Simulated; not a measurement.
Cu2(O2CCF3)4(NCMe)2 (C₁₂H₆Cu₂F₁₂N₂O₈). Charge 0, multiplicity 3. Geometry PBE-D4/def2-SVP; atoms count from 1.

```xyz
42

Cu   -0.1698    1.3509    0.3593
N     0.2797    3.0871    1.5964
C     1.3044    3.3259    2.1071
C     2.6130    3.5300    2.6983
Cu   -0.2132   -0.8703   -1.0824
N    -0.4448   -2.8659   -1.9262
C    -0.8787   -3.8025   -1.3762
C    -1.4289   -4.9020   -0.6068
O    -0.6297    0.1678    1.9299
C    -1.0257   -1.0064    1.7006
C    -1.5090   -1.7862    2.9578
F    -1.8947   -3.0415    2.6457
F    -0.5110   -1.8665    3.8583
F    -2.5513   -1.1548    3.5244
O    -1.0793   -1.6297    0.6067
O     1.7912    0.8295    0.6119
C     2.1956   -0.3301    0.3303
C     3.6487   -0.6737    0.7695
F     4.4192   -0.8843   -0.3124
F     3.6528   -1.7866    1.5258
F     4.1988    0.3262    1.4907
O     1.5923   -1.2614   -0.2674
O    -2.1112    1.4748   -0.1188
C    -2.5755    0.7356   -1.0285
C    -4.0669    0.9740   -1.4064
F    -4.5018    2.1659   -0.9777
F    -4.2347    0.9063   -2.7377
F    -4.8186    0.0094   -0.8302
O    -2.0163   -0.2032   -1.6598
O     0.3232    2.2144   -1.3842
C     0.6772    1.5054   -2.3663
C     1.1821    2.3160   -3.5962
F     1.7344    1.5207   -4.5214
F     2.0984    3.2234   -3.2077
F     0.1423    2.9690   -4.1536
O     0.6602    0.2513   -2.4942
H     2.5413    3.5896    3.8020
H     3.2477    2.6638    2.4186
H     3.0765    4.4597    2.3140
H    -2.3645   -5.2744   -1.0683
H    -0.7025   -5.7352   -0.5361
H    -1.6512   -4.5222    0.4118
```

Single mean-field runs in def2-SVP are fitted with def2-universal-jkfit.

Estimate the Mulliken populations of the heavy atoms from the PBE0/def2-SVP orbitals of the program.


```json
{"atom": "Cu1", "charge (e)": "0.62", "spin (α − β)": "0.69", "d electrons": "9.28"}
{"atom": "N2", "charge (e)": "-0.11", "spin (α − β)": "0.00", "d electrons": "–"}
{"atom": "C3", "charge (e)": "-0.08", "spin (α − β)": "0.00", "d electrons": "–"}
{"atom": "C4", "charge (e)": "-0.02", "spin (α − β)": "0.00", "d electrons": "–"}
{"atom": "Cu5", "charge (e)": "0.62", "spin (α − β)": "0.69", "d electrons": "9.28"}
{"atom": "N6", "charge (e)": "-0.11", "spin (α − β)": "0.00", "d electrons": "–"}
{"atom": "C7", "charge (e)": "-0.08", "spin (α − β)": "0.00", "d electrons": "–"}
{"atom": "C8", "charge (e)": "-0.02", "spin (α − β)": "0.00", "d electrons": "–"}
{"atom": "O9", "charge (e)": "-0.35", "spin (α − β)": "0.07", "d electrons": "–"}
{"atom": "C10", "charge (e)": "0.26", "spin (α − β)": "-0.01", "d electrons": "–"}
{"atom": "C11", "charge (e)": "0.59", "spin (α − β)": "0.01", "d electrons": "–"}
{"atom": "F12", "charge (e)": "-0.18", "spin (α − β)": "0.00", "d electrons": "–"}
{"atom": "F13", "charge (e)": "-0.18", "spin (α − β)": "0.00", "d electrons": "–"}
{"atom": "F14", "charge (e)": "-0.17", "spin (α − β)": "0.00", "d electrons": "–"}
{"atom": "O15", "charge (e)": "-0.36", "spin (α − β)": "0.06", "d electrons": "–"}
{"atom": "O16", "charge (e)": "-0.36", "spin (α − β)": "0.06", "d electrons": "–"}
{"atom": "C17", "charge (e)": "0.26", "spin (α − β)": "-0.01", "d electrons": "–"}
{"atom": "C18", "charge (e)": "0.59", "spin (α − β)": "0.01", "d electrons": "–"}
{"atom": "F19", "charge (e)": "-0.18", "spin (α − β)": "0.00", "d electrons": "–"}
{"atom": "F20", "charge (e)": "-0.18", "spin (α − β)": "0.00", "d electrons": "–"}
{"atom": "F21", "charge (e)": "-0.18", "spin (α − β)": "0.00", "d electrons": "–"}
{"atom": "O22", "charge (e)": "-0.35", "spin (α − β)": "0.07", "d electrons": "–"}
{"atom": "O23", "charge (e)": "-0.34", "spin (α − β)": "0.08", "d electrons": "–"}
{"atom": "C24", "charge (e)": "0.26", "spin (α − β)": "-0.01", "d electrons": "–"}
{"atom": "C25", "charge (e)": "0.60", "spin (α − β)": "0.01", "d electrons": "–"}
{"atom": "F26", "charge (e)": "-0.17", "spin (α − β)": "0.00", "d electrons": "–"}
{"atom": "F27", "charge (e)": "-0.17", "spin (α − β)": "0.00", "d electrons": "–"}
{"atom": "F28", "charge (e)": "-0.19", "spin (α − β)": "0.00", "d electrons": "–"}
{"atom": "O29", "charge (e)": "-0.35", "spin (α − β)": "0.08", "d electrons": "–"}
{"atom": "O30", "charge (e)": "-0.35", "spin (α − β)": "0.08", "d electrons": "–"}
{"atom": "C31", "charge (e)": "0.26", "spin (α − β)": "-0.01", "d electrons": "–"}
{"atom": "C32", "charge (e)": "0.60", "spin (α − β)": "0.01", "d electrons": "–"}
{"atom": "F33", "charge (e)": "-0.17", "spin (α − β)": "0.00", "d electrons": "–"}
{"atom": "F34", "charge (e)": "-0.18", "spin (α − β)": "0.00", "d electrons": "–"}
{"atom": "F35", "charge (e)": "-0.18", "spin (α − β)": "0.00", "d electrons": "–"}
{"atom": "O36", "charge (e)": "-0.34", "spin (α − β)": "0.08", "d electrons": "–"}
```
Mulliken values depend strongly on the basis.

Where does the spin sit?

Summed by element: Cu 1.38, N 0.00, C 0.01, O 0.60, F 0.01, H 0.00, of 2 unpaired in all. Largest on single atoms: Cu1 0.69, Cu5 0.69, O23 0.08.

And the Mayer bond orders between heavy atoms (over 0.3)?

Cu1–N2 0.30 (2.18 Å); Cu1–O9 0.46 (2.02 Å); Cu1–O16 0.42 (2.04 Å); Cu1–O23 0.48 (2.00 Å); Cu1–O30 0.47 (2.01 Å); Cu5–N6 0.30 (2.18 Å); Cu5–O15 0.42 (2.04 Å); Cu5–O22 0.46 (2.02 Å); Cu5–O29 0.47 (2.01 Å); Cu5–O36 0.48 (2.00 Å); N2–C3 2.77 (1.17 Å); C3–C4 1.12 (1.45 Å); N6–C7 2.77 (1.17 Å); C7–C8 1.12 (1.45 Å); O9–C10 1.56 (1.26 Å); C10–C11 0.89 (1.56 Å); C10–O15 1.57 (1.26 Å); C11–F12 1.10 (1.35 Å); C11–F13 1.12 (1.35 Å); C11–F14 1.13 (1.34 Å); O16–C17 1.57 (1.26 Å); C17–C18 0.89 (1.56 Å); C17–O22 1.56 (1.26 Å); C18–F19 1.12 (1.34 Å); C18–F20 1.12 (1.35 Å); C18–F21 1.10 (1.35 Å); O23–C24 1.56 (1.26 Å); C24–C25 0.89 (1.56 Å); C24–O29 1.55 (1.26 Å); C25–F26 1.14 (1.34 Å); C25–F27 1.13 (1.34 Å); C25–F28 1.10 (1.35 Å); O30–C31 1.55 (1.26 Å); C31–C32 0.89 (1.56 Å); C31–O36 1.56 (1.26 Å); C32–F33 1.14 (1.34 Å); C32–F34 1.12 (1.35 Å); C32–F35 1.11 (1.35 Å).
